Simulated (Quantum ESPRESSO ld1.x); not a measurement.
All-electron atom: Am82+ in [Ne] 3s2 3p1. Calculated with ld1.x of Quantum ESPRESSO 7.5: scalar-relativistic Kohn-Sham, LDA (Slater exchange, VWN5 correlation), spin-polarised, spherical densities, point nucleus; open shells are filled with parallel spins first.

Radial electron density D(r) = 4 pi r^2 rho(r):

r (bohr),D(r) (e/bohr),spin D(r)
0.001672,48.55,0.00232
0.001885,55.35,0.00380
0.002108,62.25,0.00584
0.002377,70.20,0.00903
0.002659,78.05,0.0134
0.002998,86.82,0.0200
0.003353,95.16,0.0290
0.003781,104.0,0.0426
0.004229,112.0,0.0605
0.00473,119.4,0.0854
0.005333,126.3,0.123
0.005965,131.4,0.170
0.006725,135.1,0.240
0.007522,136.7,0.328
0.008481,136.1,0.453
0.009487,133.6,0.606
0.0107,129.1,0.817
0.01196,123.8,1.06
0.01338,118.2,1.36
0.01509,113.0,1.74
0.01688,110.2,2.13
0.01903,110.5,2.58
0.02128,114.4,2.99
0.024,122.7,3.36
0.02684,133.2,3.57
0.03026,145.5,3.59
0.03385,155.2,3.34
0.03786,160.6,2.81
0.04269,158.9,1.99
0.04775,149.1,1.11
0.05383,130.6,0.314
0.06021,108.6,-0.00937
0.06789,84.09,0.398
0.07594,64.36,1.62
0.08562,49.36,3.71
0.09576,41.38,5.99
0.1071,37.38,7.99
0.1208,34.37,9.18
0.1351,30.38,9.05
0.1523,23.99,7.66
0.1704,16.94,5.68
0.1921,9.960,3.50
0.2148,5.146,1.90
0.2422,2.089,0.813
0.2709,0.7378,0.304
0.303,0.2110,0.0923
0.3417,0.04256,0.0200
0.3822,0.007311,0.00367
0.4309,0.0008049,0.000436

D(r) has 2 maxima, at r = 0.00777, 0.0394 bohr, and minima at 0.0178 bohr, inside which lie 1.94 electrons.

The run behind this needed 0.8 s on one thread (processor not recorded).
